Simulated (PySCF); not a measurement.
IIn, triplet, geometry from GFN2-xTB (such geometries of metal compounds can be far from the true shape) (the spin is typed, not shown lowest) (core potentials on I, In); PySCF with CAMB3LYP/def2-SVP.

This input is right and runs as meant.

The PySCF input:
```python
from pyscf import gto, scf, dft

mol = gto.M(
    atom='''
In   -0.00000000   -0.00000000   -1.50442166
I     0.00000000    0.00000000    1.39088041
''',
    basis='def2-svp',
    ecp={'I': 'def2-svp', 'In': 'def2-svp'},
    spin=2,
    verbose=4,
)

mf = dft.UKS(mol)
mf.xc = 'camb3lyp'
mf.kernel()
```

It converges to -487.72502 Eh.

Edit:
```diff
 mf = dft.UKS(mol)
-mf.xc = 'camb3lyp'
+mf0 = mf
+mf = mf0.density_fit(auxbasis='def2-universal-jkfit')
+mf0.xc = 'camb3lyp'
 mf.kernel()
```

Task: What does the program do after this edit?

Result: xc was set on the first object after density_fit() had made a second one, so the second one ran with the default LDA. The run doesn't converge: `SCF not converged.`.

Edit:
```diff
     ecp={'I': 'def2-svp', 'In': 'def2-svp'},
-    spin=2,
+    spin=3,
 )
```

Task: Predict the outcome of the edited job.

Result: spin was given the multiplicity 2S+1, but PySCF reads 2S. The program stops before any SCF cycle: `RuntimeError: Electron number 46 and spin 3 are not consistent`.

Edit:
```diff
     basis='def2-svp',
-    ecp={'I': 'def2-svp', 'In': 'def2-svp'},
     spin=2,
```

Task: What happens when this is run?

Result: The core potential that belongs to the basis was left out. The run ends without an error, but with the wrong result: -3543.51777 Eh against -487.72502 Eh for the correct input (-3055.79 Eh). Signs: nuclear repulsion 474.66 Eh in place of 95.95 Eh; electrons (alpha, beta) 52, 50 in place of 24, 22; electrons on the grid 102.000 in place of 46.000.

Edit:
```diff
 mf = dft.UKS(mol)
-mf.xc = 'camb3lyp'
+mf.xc_code = 'camb3lyp'
 mf.kernel()
```

Task: What does the program do after this edit?

Result: The functional was set on a name that is no attribute, so the default LDA ran. The run doesn't converge: `SCF not converged.`.
